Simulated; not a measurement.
Exchange energies: the exact (Fock) value of the Kohn-Sham orbitals and density-functional approximations, as 100 (|E| - |E exact|)/|E exact|, negative where the magnitude is too small. Species: Ca [Ar] 4s2; Cd [Kr] 4d10 5s2; Tl3+ [Xe] 4f14 5d10. All-electron calculation, non-relativistic Kohn-Sham, PBE, spin-polarised, spherical densities, point nucleus. Program: a radial shooting solver on a logarithmic mesh with Libxc functionals. Every spin shell is full or empty, so the densities are truly spherical. Functionals are evaluated on that one density, not self-consistently.

functional	Ca	Cd	Tl3+
exact (hartree)	-35.1892	-148.776	-351.504
LDA	-7.36	-4.89	-3.80
B88	+0.02	+0.06	+0.05
revPBE	-0.15	-0.25	-0.27
RPBE	-0.02	-0.19	-0.24
PW91	-0.06	+0.03	+0.03
PW86	+0.45	-0.13	-0.41
revTPSS	-0.55	-0.88	-0.91
SCAN	+0.27	+0.21	+0.04
Tao-Mo	-0.23	-0.76	-0.85
TASK	-3.08	-2.25	-1.80
MVS	-0.21	+0.09	+0.08

Run times: 3 timed runs behind this needed 0.17 to 0.29 s of wall time each, on one thread (processor not recorded).
